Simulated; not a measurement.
The same path of F3H4NOZr (10 atoms, charge 0, multiplicity 1) was run twice with different band settings. Lost on the way: O8–H10. Made: N2–H10.

Computed with an electronic-structure code, RKS PBE-D4/def2-SVP.

Relaxed end points:

```xyz
10
Properties=species:S:1:pos:R:3
Zr -0.094 0.052 0.147
N -0.040 -0.043 2.230
H 0.379 -0.842 2.724
H 0.071 0.778 2.839
F 1.745 -0.266 -0.320
F -0.392 1.811 -0.562
F -0.837 -1.548 -0.651
O -2.395 0.158 0.895
H -2.891 -0.632 0.603
H -2.002 -0.077 1.781
```

```xyz
10
Properties=species:S:1:pos:R:3
Zr -0.496 -0.140 -0.047
N -0.197 0.284 2.366
H 0.546 -0.288 2.790
H 0.016 1.267 2.583
F 0.978 -1.346 0.316
F -0.143 1.765 -0.092
F -0.774 -0.487 -1.926
O -2.256 -0.684 0.639
H -3.053 -1.031 0.206
H -1.075 0.049 2.850
```

Common settings: movable images 7; climbing image yes; optimiser quadratic models (default); start path through a guess of the saddle point; force threshold 0.05 eV/Å; iteration limit 60; end points relaxed.

| run | spring |
| --- | --- |
| 1 | 5.0 eV/Å² |
| 2 | 20.0 eV/Å² |

Question: What does each run give, and how far can it be trusted?

Answer: Run 1: converged after 24 iterations, highest image 0.083 eV above the first end. A vibrational analysis at the climbing image gives one clearly imaginary mode, 444i cm⁻¹: a first-order saddle point.
Run 2: converged after 19 iterations, highest image 0.083 eV above the first end. Another band between the same ends (7 images) ends at a top of the same energy, where a vibrational analysis finds 1 clearly imaginary mode.
The orbitals stay closed-shell, which can raise the energy where a bond breaks towards radicals; this wasn't checked here.

Wall times: PBE-D4/def2-SVP relaxation (2 runs, 10 atoms), 17 to 19 s each; PBE-D4/def2-SVP vibrational analysis, 53 s; PBE-D4/def2-SVP path search (2 runs, 10 atoms), 3.4 to 4.1 min each. They ran on 4 threads of Arm Neoverse V2. Launch command: `dft run input.yaml --threads 4 --pin off --max-ram 5120MiB --backend cpu --events-out ev --progress --plain --runs-dir out`. This isn't a like-for-like benchmark. The hosts were shared, and the program was a development build.
